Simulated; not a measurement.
Ionisation ladder of hafnium, from Hf66+ to Hf71+. Each ion is in the ground configuration listed by NIST, and IE = E(next ion) - E(this ion), with E = 0 for the bare nucleus. Method: Dirac Kohn-Sham, PBE, spin-unpolarised, spherical densities, point nucleus; open shells are shared between the two j in proportion to 2j + 1; computed with a radial shooting solver on a logarithmic mesh with Libxc functionals.

species,configuration,E (hartree),"IE, Delta-SCF (eV)",-e(HOMO) (eV),HOMO,"IE, NIST (eV)",kind,error (eV)
Hf66+,[He] 2s2 2p2,-8126.2464,16482.3,15875.2,2p3/2,17280,theory,-797.7
Hf67+,[He] 2s2 2p1,-7520.5334,16822.9,16209.9,2p3/2,17680,theory,-857.1
Hf68+,[He] 2s2,-6902.3033,18243.8,18097.8,2s1/2,18180,theory,+63.8
Hf69+,[He] 2s1,-6231.8577,18528.3,18388.2,2s1/2,18502.3,theory,+26.0
Hf70+,[He],-5550.9545,74953,74340,1s1/2,74565.9,theory,+387.0
Hf71+,1s1,-2796.4867,76096,75556,1s1/2,76077.7,theory,+18.6

Reference values: NIST Atomic Spectra Database (exp. = measured, semi-emp. = semi-empirical, theory = theoretical value adopted there). The ionisation energy per charge of the ion left behind rises most, in proportion, at Hf70+ ([He]), from 264.69 to 1055.7 eV. Spin polarisation and multiplet splitting are left out, so open shells lie too high by an amount that depends on their filling. Sharing an open shell by 2j + 1 raises it above the true ground level by a part of the spin-orbit splitting, which enters the differences from NIST. Nuclear size, the Breit interaction and QED, all absent here, shift the 1s and 2s values of heavy ions.

Beside tabulated values, note that spin-unpolarised runs miss the spin-polarisation part of the exchange energy of open shells.

Run times: 6 timed runs behind this needed 0.02 to 0.04 s of wall time each (median 0.03 s), on one thread (processor not recorded).
